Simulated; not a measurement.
Species: Pa70+. Configuration: [Ar] 3d3 (the NIST ground configuration). Calculated with a radial shooting solver on a logarithmic mesh with Libxc functionals: scalar-relativistic Kohn-Sham, LDA (Slater exchange, VWN5 correlation), spin-polarised, spherical densities, finite nucleus; open shells are filled with parallel spins first (spin-orbit coupling, left out, can overturn this in heavy ions); Fermi nuclear charge, rms radius 5.6995 fm.

Radial electron density D(r) = 4 pi r^2 rho(r):

| r (bohr) | D(r) (e/bohr) | spin D(r) |
|---|---|---|
| 0.001298 | 28.92 | -0.000938 |
| 0.001611 | 37.74 | -0.00121 |
| 0.001999 | 48.54 | -0.00154 |
| 0.002481 | 61.35 | -0.00191 |
| 0.003079 | 75.87 | -0.00231 |
| 0.003791 | 90.80 | -0.00268 |
| 0.004705 | 106.0 | -0.00298 |
| 0.005839 | 119.1 | -0.00304 |
| 0.007247 | 127.8 | -0.00250 |
| 0.008995 | 130.3 | -0.000352 |
| 0.01116 | 126.6 | 0.00633 |
| 0.01374 | 119.4 | 0.0249 |
| 0.01706 | 113.9 | 0.0790 |
| 0.02117 | 117.2 | 0.226 |
| 0.02628 | 132.7 | 0.600 |
| 0.03261 | 154.3 | 1.48 |
| 0.04047 | 166.2 | 3.33 |
| 0.04983 | 154.6 | 6.60 |
| 0.06185 | 121.2 | 11.9 |
| 0.07676 | 90.70 | 18.5 |
| 0.09526 | 85.75 | 24.0 |
| 0.1182 | 95.77 | 24.8 |
| 0.1456 | 88.86 | 19.7 |
| 0.1807 | 56.00 | 11.1 |
| 0.2242 | 21.63 | 4.13 |
| 0.2783 | 4.667 | 0.911 |
| 0.3454 | 0.5015 | 0.106 |
| 0.4286 | 0.02317 | 0.00554 |

D(r) has 3 maxima, at r = 0.00878, 0.0408, 0.125 bohr, and minima at 0.0179, 0.0886 bohr, inside which lie 1.87, 10.82 electrons.

Run time: the calculation behind this took 0.11 s of wall time on one thread (processor not recorded).
